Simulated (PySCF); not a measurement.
## Electron correlation in Lr⁺ (lawrencium, charge +1)

[Rn] 5f14 7s2, closed-shell 1S. Computed with PySCF 2.14 in cc-pVDZ-X2C (9s8p6d4f1g, 100 functions), with the spin-free X2C one-electron Hamiltonian (Gaussian nucleus). Frozen: [Kr] 4d10 4f14; 42 electrons correlated.

```tsv
level	correlation energy (mhartree)
CCSD	-1166.7
(T)	-27.20
CCSD(T)	-1193.9
```

Diagnostics: T1 = 0.0092, D1 = 0.0430, largest double amplitude 0.050.

Is a single reference adequate?

Yes, within this model without spin-orbit coupling: T1 lies below 0.03 and no double amplitude reaches 0.07.

This basis was not built for core-valence correlation, so the inner-shell part is incomplete.
